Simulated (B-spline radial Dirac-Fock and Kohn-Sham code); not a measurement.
## X-ray form factors of nobelium in several charge states

The computed values come from a B-spline atomic structure program: Dirac-Fock densities.

Configurations: No⁴⁵⁺ [Kr] 4d10 4f11; No⁴⁶⁺ [Kr] 4d10 4f10; No⁵⁰⁺ [Kr] 4d10 4f6; No⁵³⁺ [Kr] 4d10 4f3; No⁵⁴⁺ [Kr] 4d10 4f2. The first column is f₀ of No⁴⁵⁺, the others are differences from it.

```tsv
s (Å⁻¹)	No⁴⁵⁺	Δ No⁴⁶⁺	Δ No⁵⁰⁺	Δ No⁵³⁺	Δ No⁵⁴⁺
0	57.000	-1.000	-5.000	-8.000	-9.000
0.05	56.945	-0.998	-4.990	-7.984	-8.983
0.1	56.781	-0.991	-4.959	-7.938	-8.931
0.15	56.510	-0.981	-4.909	-7.860	-8.845
0.2	56.132	-0.966	-4.839	-7.753	-8.726
0.25	55.653	-0.947	-4.750	-7.617	-8.575
0.3	55.074	-0.925	-4.644	-7.454	-8.394
0.35	54.402	-0.899	-4.522	-7.266	-8.185
0.4	53.642	-0.870	-4.384	-7.054	-7.949
0.45	52.798	-0.838	-4.233	-6.820	-7.690
0.5	51.878	-0.803	-4.069	-6.568	-7.410
0.6	49.838	-0.729	-3.712	-6.016	-6.796
0.7	47.580	-0.648	-3.328	-5.419	-6.130
0.8	45.164	-0.566	-2.928	-4.797	-5.436
0.9	42.653	-0.483	-2.528	-4.169	-4.736
1	40.104	-0.404	-2.137	-3.555	-4.048
1.1	37.571	-0.329	-1.767	-2.968	-3.391
1.2	35.101	-0.261	-1.425	-2.422	-2.777
1.4	30.493	-0.146	-0.843	-1.482	-1.717
1.6	26.493	-0.064	-0.410	-0.768	-0.906
```
